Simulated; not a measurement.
System: 2-methoxyethylsilane, C₃H₁₀OSi, net charge 0, singlet state. SMILES: [SiH3]CCOC

Atoms: C1, O2, C3, C4, Si5, H6, H7, H8, H9, H10, H11, H12, H13, H14, H15. Bonds: C1-O2, C1-H6, C1-H7, C1-H8, O2-C3, C3-C4, C3-H9, C3-H10, C4-Si5, C4-H11, C4-H12, Si5-H13, Si5-H14, Si5-H15.

Optimised bond lengths (Å) and angles (degrees) at several levels: SVWN5/def2-TZVP with the program; PBE/def2-TZVP with the program; r2SCAN/def2-TZVP with the program; B3LYP-D3(BJ)/def2-TZVP with the program; PBE0/def2-TZVP with the program.

| coordinate | SVWN5/def2-TZVP | PBE/def2-TZVP | r2SCAN/def2-TZVP | B3LYP-D3(BJ)/def2-TZVP | PBE0/def2-TZVP |
|---|---|---|---|---|---|
| C1-O2 | 1.393 | 1.417 | 1.411 | 1.410 | … |
| C1-H6 | 1.111 | 1.107 | 1.100 | 1.098 | … |
| C1-H8 | 1.100 | 1.098 | 1.090 | 1.089 | 1.090 |
| O2-C3 | 1.398 | 1.425 | 1.417 | 1.417 | … |
| C3-C4 | 1.498 | 1.519 | 1.514 | 1.516 | … |
| C3-H9 | 1.116 | 1.110 | 1.103 | 1.100 | … |
| C4-Si5 | 1.865 | 1.891 | 1.879 | 1.882 | … |
| C4-H11 | 1.105 | 1.102 | 1.096 | 1.094 | … |
| O2-C1-H6 | 111.6 | 111.7 | 111.4 | 111.5 | 111.6 |
| O2-C1-H8 | 108.1 | 107.3 | 107.3 | 107.4 | … |

**Question.** What belongs in the gaps?

**Answer.** 
- C1-O2, PBE0/def2-TZVP: 1.400
- C1-H6, PBE0/def2-TZVP: 1.099
- O2-C3, PBE0/def2-TZVP: 1.406
- C3-C4, PBE0/def2-TZVP: 1.511
- C3-H9, PBE0/def2-TZVP: 1.102
- C4-Si5, PBE0/def2-TZVP: 1.878
- C4-H11, PBE0/def2-TZVP: 1.095
- O2-C1-H8, PBE0/def2-TZVP: 107.6
